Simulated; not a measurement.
**A series of barriers**

Four-centre ligand exchange: in every member these bonds form or tighten: H–Si, O–Si; these break or loosen: H–O, Si–Si. Only the spectator groups change.

Gas-phase electronic energies, without zero-point energy, by CCSD(T) at an estimated basis limit (MP2 extrapolated from triple and quadruple zeta, plus CCSD(T) − MP2 in triple zeta); the program, def2-TZVPP and QZVPP, frozen cores, on PBE0-D4/def2-TZVP structures. Extrapolation: Hartree–Fock as exp(−7.88 √X), correlation as X^−2.97. All energies, in eV, count from the separated reactants, without counterpoise correction; the start and end structures are the complexes reached by relaxing down from the saddle, and deeper ones may exist. Brackets give SMILES, or, where every atom is bracketed, only which atoms are joined. Steps whose reference was doubtful or whose search ended elsewhere are left out.

| reactants | products | start structure | saddle | end structure | saddle by PBE-D4/TZ |
| --- | --- | --- | --- | --- | --- |
| Si₂H₃Cl₃ ([SiH3][Si]([Cl])([Cl])[Cl]) + H₂O | SiHCl₃O ([OH][Si]([Cl])([Cl])[Cl]) + SiH₄ | -0.179 | 1.889 | -1.112 | 1.474 |
| Si₂NH₇ ([NH2][SiH2][SiH3]) + H₂O | SiNH₅O ([NH2][SiH2][OH]) + SiH₄ | -0.233 | 1.556 | -1.209 | 1.142 |
| CH₆F₂Si₂ ([CH3][Si]([F])([F])[SiH3]) + H₂O | CH₄F₂OSi ([CH3][Si]([OH])([F])[F]) + SiH₄ | -0.165 | ? | -1.462 | 1.218 |
| Si₂H₆ ([SiH3][SiH3]) + CH₄O ([CH3][OH]) | CH₆OSi ([CH3][O][SiH3]) + SiH₄ | -0.148 | 1.596 | -0.990 | 1.254 |
| CH₆Cl₂Si₂ ([CH3][Si]([SiH3])([Cl])[Cl]) + H₂O | CH₄Cl₂OSi ([CH3][Si]([OH])([Cl])[Cl]) + SiH₄ | -0.186 | 1.765 | -1.234 | 1.366 |

(1) Fit a straight line of the saddle against the PBE-D4 saddle to the 4 complete rows, and use it to predict the missing value.

(2) How do the PBE-D4 saddles lie against the coupled-cluster estimate?

No T1 diagnostic of these runs exceeds 0.013.

For scale, one of the runs: CCSD(T)/def2-TZVPP, 342 basis functions, launched by `dft run in.yaml --threads 4 --pin off --events-out ev --progress --plain --max-ram 66560MiB --backend cuda --devices 0, --max-vram 37GiB`. Time: 15 s of wall clock on 4 CPU threads of an AMD EPYC 7R13 and a share of one NVIDIA H100; the host was shared. Peak host memory: 0.86 GiB.

Answers

(1) Means: x̄ = 1.309, ȳ = 1.702. Σ(x − x̄)(y − ȳ) = 0.06466 and Σ(x − x̄)² = 0.06139, so the slope is 1.053 (correlation 0.98). For x = 1.218: y = 1.702 + 1.053 × (1.218 − (1.309)) = 1.606 eV. The calculation gives 1.581 eV, so the line misses by 0.025 eV.

Above its own start structure that saddle lies 1.745 eV.

(2) All lower, by 0.342 to 0.415 eV.
